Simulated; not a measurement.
Species: Np0.25-. Configuration: [Rn] 5f4.75 6d1 7s1.5 (fractional occupations, a model configuration).

Calculated with a radial shooting solver on a logarithmic mesh with Libxc functionals: Dirac Kohn-Sham, PBEsol, spin-unpolarised, spherical densities, finite nucleus; open shells are shared between the two j in proportion to 2j + 1; Fermi nuclear charge, rms radius 5.7436 fm.

Energy parts (eV):
total: -785129.31
kinetic: 965563.15
electron-nucleus: -2030435.07
Hartree: 292836.31
exchange-correlation: -13093.69

Orbitals (lengths in bohr, moments of r in powers of bohr; r(max) is where P^2 peaks; r(90%) holds 90 % of the orbital's charge):
orbital	occ.	eigenvalue (eV)	r(max)	<1/r>	r(90%)	small-component weight
1s1/2	2	-118693.1	0.007975	124.8	0.0249	1.30e-01
2s1/2	2	-22257.97	0.04779	31.64	0.0881	3.08e-02
2p1/2	2	-21496.17	0.03398	31.63	0.0762	3.10e-02
2p3/2	4	-17459.62	0.04304	23.07	0.0899	2.61e-02
3s1/2	2	-5635.801	0.1349	11.50	0.214	1.06e-02
3p1/2	2	-5283.534	0.1247	11.42	0.206	1.06e-02
3p3/2	4	-4350.942	0.1427	9.157	0.232	9.12e-03
3d3/2	4	-3785.534	0.1096	9.061	0.207	9.02e-03
3d5/2	6	-3597.312	0.1144	8.609	0.214	8.66e-03
4s1/2	2	-1442.076	0.3001	4.934	0.451	3.86e-03
4p1/2	2	-1281.780	0.2958	4.827	0.453	3.77e-03
4p3/2	4	-1037.225	0.3306	4.048	0.505	3.21e-03
4d3/2	4	-779.9739	0.3182	3.870	0.512	3.00e-03
4d5/2	6	-735.1201	0.3281	3.711	0.527	2.86e-03
4f5/2	6	-396.7505	0.2783	3.449	0.534	2.52e-03
4f7/2	8	-384.9511	0.2826	3.389	0.542	2.47e-03
5s1/2	2	-319.0701	0.6219	2.198	0.923	1.26e-03
5p1/2	2	-256.1084	0.6389	2.087	0.967	1.16e-03
5p3/2	4	-197.3650	0.7111	1.796	1.08	9.67e-04
5d3/2	4	-104.7466	0.7668	1.573	1.23	7.70e-04
5d5/2	6	-96.0248	0.7904	1.513	1.28	7.27e-04
5f5/2	2.03571	-0.9048	1.019	0.9350	2.47	3.07e-04
5f7/2	2.71429	-0.0140	1.041	0.8974	2.67	2.86e-04
6s1/2	2	-45.8958	1.325	0.9198	2.06	3.01e-04
6p1/2	2	-27.8027	1.446	0.8105	2.35	2.38e-04
6p3/2	4	-18.5359	1.650	0.6845	2.74	1.77e-04
6d3/2	0.4	-0.6045	2.423	0.3694	6.09	4.98e-05
6d5/2	0.6	-0.2328	2.605	0.3322	6.99	4.01e-05
7s1/2	1.5	-2.7637	3.575	0.2935	6.34	3.11e-05

The highest occupied level is 5f7/2 at -0.014 eV. The density falls to 0.001 e/bohr^3 at r = 5.37 bohr.

The run behind this took 0.7 s of wall time on one thread (processor not recorded).
